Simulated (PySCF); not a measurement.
# Spinor energies of Ds(88+) (darmstadtium, charge +88)

Start: [Ar] 3d4; 3d3/2 filled at m_j = -3/2, -1/2, +1/2, +3/2. Calculated with PySCF 2.14 in an uncontracted even-tempered set (14 s from 40 bohr⁻², ratio 2.8; 13 p from 52 bohr⁻², ratio 2.8; 8 d from 52 bohr⁻², ratio 2.8; 3 f from 170 bohr⁻², ratio 3): generalised Hartree-Fock with the X2C-1e Hamiltonian and a Gaussian nucleus; one run each with spin-orbit coupling (SO) switched off, then screened by Boettger's factors.

```csv
spinor shell,electrons,"ε, spin-free (eV)","ε, screened SO (eV)",weight of nominal j (screened SO),"rms radius, screened SO (bohr)"
1s1/2,2,-191159.3,-190870.6,1.000,0.0112
2s1/2,2,-44964.2,-44859.6,1.000,0.0457
2p1/2,2,-36272.8,-43867.7,1.000,0.0374
2p3/2,4,-36272.8,-33991.3,1.000,0.0493
3s1/2,2,-17081.1,-17048.1,1.000,0.115
3p1/2,2,-14638.3,-16658.5,1.000,0.108
3d3/2,4,-13266.2,-13520.5,1.000,0.109
```

(1) Where does 3p3/2 lie, and what is the 3p spin-orbit splitting (screened SO)?

```tsv
quantity	spin-free	screened SO
E (hartree)	-34796.72390	-35139.23886
M_J	0	0
⟨J²⟩	4.000	0.000
⟨L²⟩	6.000	2.803
⟨S²⟩	6.000	2.803
```

Breit and QED terms are absent; they matter most for the inner s and p1/2 levels.

Densities and radii are taken from the X2C orbitals without a picture-change correction, which distorts them close to the nucleus.

Without spin-orbit coupling the j labels of p, d and f shells carry no meaning; the spin-free column gives the mean over the occupied spinors of each nl shell, and its ⟨J²⟩ belongs to a mixture of degenerate components.

Results:

(1) At -13998.2 eV, 2660.3 eV above 3p1/2.

Run times: of two timed runs behind this, the shorter needed 5.1 s of wall time and the longer 11 s, on one thread of Arm Neoverse V2. The hosts were shared, so the times are rough. Work shared with other runs, such as the integrals, isn't counted.
